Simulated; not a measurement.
Frontier orbitals of C₆H₁₉N₃OTi (`C[N](C)[Ti]([OH])([N](C)C)[N](C)C`).

```xyz
30

C     2.440   -0.951    1.373
N     1.699   -0.170    0.413
C     2.450    0.940   -0.106
Ti   -0.065   -0.713   -0.016
O    -0.218   -2.536   -0.065
N    -1.220    0.031    1.283
C    -2.543   -0.527    1.421
C    -0.947    1.064    2.245
N    -0.515    0.130   -1.648
C     0.217   -0.323   -2.805
C    -1.489    1.138   -1.958
H     2.719   -0.350    2.252
H     3.368   -1.352    0.939
H     1.847   -1.800    1.724
H     1.862    1.490   -0.842
H     2.736    1.642    0.692
H     3.383    0.609   -0.589
H    -0.377   -3.225   -0.707
H    -3.320    0.234    1.256
H    -2.703   -0.951    2.424
H    -2.704   -1.330    0.696
H     0.068    1.443    2.120
H    -1.050    0.694    3.277
H    -1.644    1.909    2.136
H     0.960   -1.078   -2.527
H     0.760    0.503   -3.290
H    -0.445   -0.771   -3.561
H    -2.017    1.444   -1.054
H    -2.232    0.776   -2.685
H    -1.018    2.031   -2.397
```

Total charge 0; spin multiplicity 1. Correlated methods include outer-core shells of Ti, which these sets cover unevenly. Scalar relativity is left out up to krypton. All single points use the PBE0-D4/def2-TZVP geometry. It is one conformer, not always the lowest. Basis def2-TZVPP, the Gaussian-basis code of the program.

Orbital energies of one run (eV). Highest occupied ones, from the top: -5.05, -5.30, -5.46, -7.31, -7.56, -7.68, -8.08, -8.11, -9.12, -9.15, -9.26, -9.64, -9.67, -9.78. Empty: -1.35, -1.23, -0.50, -0.29, -0.25, -0.12.

(1) Which functional gave them?
A. revPBE
B. B3LYP
C. PBE
D. B97M-V

Results:

(1) D. HOMO energies: B97M-V -5.05, B3LYP -5.72, PBE -4.69, revPBE -4.63 eV.

B3LYP here is the variant with VWN-RPA as its local correlation; programs differ in this.

Wall-clock times of runs on this molecule (30 atoms): PBE0-D4/def2-TZVPP single point, 4.3 s; B97M-V/def2-TZVPP single point, 5.5 s; PBE0-D4/def2-TZVP relaxation, 26 s. They ran on one NVIDIA H100 GPU, with 11 threads of AMD EPYC 7R13. The hosts were shared, so the times are rough. The program was a development build.
